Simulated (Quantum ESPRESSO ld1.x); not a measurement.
Input (ld1.x (Quantum ESPRESSO 7.5)):

```
 &input
    atom='U',
    iswitch=1,
    rel=1,
    lsd=1,
    dft='PZ',
    config='[Xe] 4f14 5d3 6s0 6p0',
    verbosity='high',
    prefix='ld1',
    max_out_wfc=37,
    file_charge='ld1.rho',
 /
```

Standard output:

```
     Program LD1 v.7.5 starts

     --------------------------- All-electron run ----------------------------

     scalar relativistic calculation

     atomic number is 92.00
     dft =PZ   lsd =1 sic =0 latt =0  beta=0.20 tr2=1.0E-14
     Exchange-correlation= PZ
                           (   1   1   0   0   0   0   0)
     mesh =2141 r(mesh) =  99.30654 a.u. xmin = -8.00 dx = 0.00800
     1 Ry =  13.60569312 eV, c = 137.03599908

     n l     nl                  e(Ry)          e(Ha)          e(eV)
     1 0     1S 1( 1.00)   -8562.718620708   -4281.359310354-116501.7218519
     2 0     2S 1( 1.00)   -1629.525378135    -814.762689068 -22170.8222310
     2 1     2P 1( 3.00)   -1359.330571362    -679.665285681 -18494.6346067
     3 0     3S 1( 1.00)    -436.963245165    -218.481622583  -5945.1878197
     3 1     3P 1( 3.00)    -361.986603615    -180.993301808  -4925.0786434
     4 0     4S 1( 1.00)    -136.182596109     -68.091298054  -1852.8586113
     4 1     4P 1( 3.00)    -111.598292212     -55.799146106  -1518.3721169
     3 2     3D 1( 5.00)    -297.184885733    -148.592442867  -4043.4063561
     5 0     5S 1( 1.00)     -54.581596712     -27.290798356   -742.6204550
     5 1     5P 1( 3.00)     -46.359410675     -23.179705338   -630.7519150
     4 2     4D 1( 5.00)     -86.977279818     -43.488639909  -1183.3861779
     4 3     4F 1( 7.00)     -60.910504980     -30.455252490   -828.7296387
     5 2     5D 1( 3.00)     -37.466087151     -18.733043576   -509.7520843
     6 0     6S 1( 0.00)     -29.080049238     -14.540024619   -395.6542259
     6 1     6P 1( 0.00)     -25.619553696     -12.809776848   -348.5717855
     1 0     1S 2( 1.00)   -8562.716340945   -4281.358170473-116501.6908341
     2 0     2S 2( 1.00)   -1629.467643914    -814.733821957 -22170.0367169
     2 1     2P 2( 3.00)   -1359.279681240    -679.639840620 -18493.9422113
     3 0     3S 2( 1.00)    -436.930920237    -218.465460118  -5944.7480167
     3 1     3P 2( 3.00)    -361.952692639    -180.976346320  -4924.6172611
     4 0     4S 2( 1.00)    -136.125218134     -68.062609067  -1852.0779442
     4 1     4P 2( 3.00)    -111.539873901     -55.769936950  -1517.5772953
     3 2     3D 2( 5.00)    -297.138474317    -148.569237158  -4042.7748966
     5 0     5S 2( 1.00)     -54.317964916     -27.158982458   -739.0335617
     5 1     5P 2( 3.00)     -46.064231949     -23.032115974   -626.7358038
     4 2     4D 2( 5.00)     -86.909125048     -43.454562524  -1182.4588850
     4 3     4F 2( 7.00)     -60.838368025     -30.419184013   -827.7481655
     5 2     5D 2( 0.00)     -37.157886109     -18.578943055   -505.5587955
     6 0     6S 2( 0.00)     -28.867372931     -14.433686466   -392.7606174
     6 1     6P 2( 0.00)     -25.442053100     -12.721026550   -346.1567669

     final scf error:  9.3E-15 reached in  26 iterations

     Etot =  -55616.923571 Ry,  -27808.461786 Ha, -756706.794555 eV
     Total magnetization:    3.00 Bohr mag.

     Ekin =   65533.592544 Ry,   32766.796272 Ha,  891629.949399 eV
     Encl = -138457.447831 Ry,  -69228.723915 Ha,-1883809.545780 eV
     Eh   =   18186.289434 Ry,    9093.144717 Ha,  247437.073086 eV
     Exc  =    -879.357718 Ry,    -439.678859 Ha,  -11964.271259 eV

     normalization and overlap integrals

     s(1S/1S) =  1.000000  <r> =   0.0136  <r2> =    0.0003  r(max) =   0.0081
     s(1S/2S) = -0.054189
     s(1S/3S) = -0.023693
     s(1S/4S) = -0.012076
     s(1S/5S) = -0.006333
     s(1S/6S) = -0.003905
     s(2S/2S) =  1.000000  <r> =   0.0573  <r2> =    0.0039  r(max) =   0.0481
     s(2S/3S) = -0.015611
     s(2S/4S) = -0.007562
     s(2S/5S) = -0.003918
     s(2S/6S) = -0.002407
     s(2P/2P) =  1.000000  <r> =   0.0534  <r2> =    0.0035  r(max) =   0.0413
     s(2P/3P) = -0.011758
     s(2P/4P) = -0.005436
     s(2P/5P) = -0.002774
     s(2P/6P) = -0.001738
     s(3S/3S) =  1.000000  <r> =   0.1478  <r2> =    0.0250  r(max) =   0.1362
     s(3S/4S) = -0.005621
     s(3S/5S) = -0.002795
     s(3S/6S) = -0.001698
     s(3P/3P) =  1.000000  <r> =   0.1521  <r2> =    0.0268  r(max) =   0.1395
     s(3P/4P) = -0.004618
     s(3P/5P) = -0.002261
     s(3P/6P) = -0.001400
     s(4S/4S) =  1.000000  <r> =   0.3193  <r2> =    0.1150  r(max) =   0.3031
     s(4S/5S) = -0.002049
     s(4S/6S) = -0.001203
     s(4P/4P) =  1.000000  <r> =   0.3437  <r2> =    0.1340  r(max) =   0.3257
     s(4P/5P) = -0.001696
     s(4P/6P) = -0.001013
     s(3D/3D) =  1.000000  <r> =   0.1382  <r2> =    0.0223  r(max) =   0.1142
     s(3D/4D) = -0.003404
     s(3D/5D) = -0.001578
     s(5S/5S) =  1.000000  <r> =   0.6421  <r2> =    0.4592  r(max) =   0.6226
     s(5S/6S) = -0.000829
     s(5P/5P) =  1.000000  <r> =   0.7057  <r2> =    0.5558  r(max) =   0.6799
     s(5P/6P) = -0.000703
     s(4D/4D) =  1.000000  <r> =   0.3556  <r2> =    0.1453  r(max) =   0.3283
     s(4D/5D) = -0.001322
     s(4F/4F) =  1.000000  <r> =   0.3493  <r2> =    0.1422  r(max) =   0.2820
     s(5D/5D) =  1.000000  <r> =   0.7784  <r2> =    0.6801  r(max) =   0.7484
     s(6S/6S) =  1.000000  <r> =   1.1277  <r2> =    1.4107  r(max) =   1.1436
     s(6P/6P) =  1.000000  <r> =   1.2305  <r2> =    1.6836  r(max) =   1.2488
     s(1S/1S) =  1.000000  <r> =   0.0136  <r2> =    0.0003  r(max) =   0.0081
     s(1S/2S) = -0.054190
     s(1S/3S) = -0.023693
     s(1S/4S) = -0.012074
     s(1S/5S) = -0.006355
     s(1S/6S) = -0.003880
     s(2S/2S) =  1.000000  <r> =   0.0573  <r2> =    0.0039  r(max) =   0.0481
     s(2S/3S) = -0.015612
     s(2S/4S) = -0.007561
     s(2S/5S) = -0.003931
     s(2S/6S) = -0.002391
     s(2P/2P) =  1.000000  <r> =   0.0534  <r2> =    0.0035  r(max) =   0.0413
     s(2P/3P) = -0.011758
     s(2P/4P) = -0.005436
     s(2P/5P) = -0.002782
     s(2P/6P) = -0.001726
     s(3S/3S) =  1.000000  <r> =   0.1478  <r2> =    0.0250  r(max) =   0.1362
     s(3S/4S) = -0.005621
     s(3S/5S) = -0.002804
     s(3S/6S) = -0.001687
     s(3P/3P) =  1.000000  <r> =   0.1521  <r2> =    0.0268  r(max) =   0.1395
     s(3P/4P) = -0.004618
     s(3P/5P) = -0.002266
     s(3P/6P) = -0.001390
     s(4S/4S) =  1.000000  <r> =   0.3193  <r2> =    0.1150  r(max) =   0.3031
     s(4S/5S) = -0.002056
     s(4S/6S) = -0.001195
     s(4P/4P) =  1.000000  <r> =   0.3436  <r2> =    0.1340  r(max) =   0.3257
     s(4P/5P) = -0.001700
     s(4P/6P) = -0.001006
     s(3D/3D) =  1.000000  <r> =   0.1382  <r2> =    0.0223  r(max) =   0.1142
     s(3D/4D) = -0.003404
     s(3D/5D) = -0.001580
     s(5S/5S) =  1.000000  <r> =   0.6409  <r2> =    0.4577  r(max) =   0.6226
     s(5S/6S) = -0.000827
     s(5P/5P) =  1.000000  <r> =   0.7048  <r2> =    0.5546  r(max) =   0.6799
     s(5P/6P) = -0.000700
     s(4D/4D) =  1.000000  <r> =   0.3554  <r2> =    0.1452  r(max) =   0.3283
     s(4D/5D) = -0.001323
     s(4F/4F) =  1.000000  <r> =   0.3489  <r2> =    0.1418  r(max) =   0.2820
     s(5D/5D) =  1.000000  <r> =   0.7782  <r2> =    0.6801  r(max) =   0.7484
     s(6S/6S) =  1.000000  <r> =   1.1321  <r2> =    1.4211  r(max) =   1.1436
     s(6P/6P) =  1.000000  <r> =   1.2362  <r2> =    1.6985  r(max) =   1.2589

     ------------------------ End of All-electron run ------------------------
```

Run on one thread of a shared host, so times are rough (Intel(R) Xeon(R) Processor @ 2.60GHz): 0.84 s of CPU time, 0.89 s wall, 26 iterations on 2141 mesh points.
